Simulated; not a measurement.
U3+, 89 electrons, occupied as [Rn] 5f3 (the NIST ground configuration).

All-electron calculation, non-relativistic Kohn-Sham, PBEsol, spin-polarised, spherical densities, point nucleus; open shells are filled with parallel spins first (spin-orbit coupling, left out, can overturn this in heavy ions); relativity is left out, which matters for an element this heavy. Program: a radial shooting solver on a logarithmic mesh with Libxc functionals.

Energy parts (hartree):
total: -25661.9656
kinetic: 25656.3629
electron-nucleus: -60807.6041
Hartree: 9918.5901
exchange-correlation: -429.3145

Orbitals (lengths in bohr, moments of r in powers of bohr; r(90%) holds 90 % of the orbital's charge):
| orbital | occ. | eigenvalue (hartree) | r(90%) | <r> | <r^2> |
|---|---|---|---|---|---|
| 1s down | 1 | -3691.405 | 0.0292 | 0.01644 | 0.0003610 |
| 1s up | 1 | -3691.405 | 0.0292 | 0.01644 | 0.0003610 |
| 2s up | 1 | -640.7457 | 0.105 | 0.06881 | 0.005544 |
| 2s down | 1 | -640.7447 | 0.105 | 0.06881 | 0.005544 |
| 2p up | 3 | -619.9660 | 0.0935 | 0.05802 | 0.004070 |
| 2p down | 3 | -619.9654 | 0.0935 | 0.05802 | 0.004070 |
| 3s up | 1 | -161.9669 | 0.249 | 0.1713 | 0.03342 |
| 3s down | 1 | -161.9525 | 0.249 | 0.1713 | 0.03342 |
| 3p up | 3 | -151.7977 | 0.241 | 0.1625 | 0.03049 |
| 3p down | 3 | -151.7844 | 0.241 | 0.1625 | 0.03048 |
| 3d up | 5 | -132.7835 | 0.217 | 0.1408 | 0.02307 |
| 3d down | 5 | -132.7737 | 0.217 | 0.1408 | 0.02306 |
| 4s up | 1 | -41.36608 | 0.521 | 0.3659 | 0.1505 |
| 4s down | 1 | -41.35983 | 0.520 | 0.3658 | 0.1505 |
| 4p up | 3 | -36.67821 | 0.525 | 0.3653 | 0.1511 |
| 4p down | 3 | -36.67158 | 0.525 | 0.3653 | 0.1510 |
| 4d up | 5 | -27.93657 | 0.533 | 0.3616 | 0.1501 |
| 4d down | 5 | -27.92875 | 0.533 | 0.3616 | 0.1500 |
| 4f up | 7 | -15.83248 | 0.538 | 0.3487 | 0.1420 |
| 4f down | 7 | -15.82060 | 0.538 | 0.3487 | 0.1419 |
| 5s up | 1 | -9.66157 | 1.07 | 0.7570 | 0.6395 |
| 5s down | 1 | -9.60743 | 1.06 | 0.7558 | 0.6375 |
| 5p up | 3 | -7.85418 | 1.12 | 0.7898 | 0.6991 |
| 5p down | 3 | -7.79638 | 1.12 | 0.7884 | 0.6967 |
| 5d up | 5 | -4.70249 | 1.28 | 0.8802 | 0.8783 |
| 5d down | 5 | -4.63734 | 1.28 | 0.8785 | 0.8754 |
| 6s up | 1 | -2.14115 | 2.35 | 1.664 | 3.081 |
| 6s down | 1 | -2.09075 | 2.37 | 1.678 | 3.133 |
| 6p up | 3 | -1.62333 | 2.63 | 1.846 | 3.808 |
| 6p down | 3 | -1.58234 | 2.66 | 1.866 | 3.890 |
| 5f up | 3 | -1.19442 | 2.00 | 1.272 | 1.931 |
| 5f down | 0 | -1.12814 | 2.04 | 1.288 | 1.991 |

The highest occupied level is 5f up at -32.502 eV. Summed over all electrons, <r^2> = 54.54 bohr^2, which gives a Langevin (diamagnetic) susceptibility term of -43.2 x 10^-6 cm^3/mol. Spin moment in Bohr magnetons: 3. Virial ratio -V/T = 2.00022. The spin density at the nucleus is -0.153 e/bohr^3 (1s 0.003, 2s -0.149, 3s -0.374, 4s 0.094, 5s -2.124, 6s 2.398). For comparison, the ionisation energy in NIST's Atomic Spectra Database is 37 eV (measured). In exact Kohn-Sham theory the highest level is minus the ionisation energy, but local and semilocal functionals leave it too shallow, through self-interaction and a potential that decays too fast; potentials with the right tail come closer.

Cost: the run behind this took 0.25 s of wall time on one thread (processor not recorded).
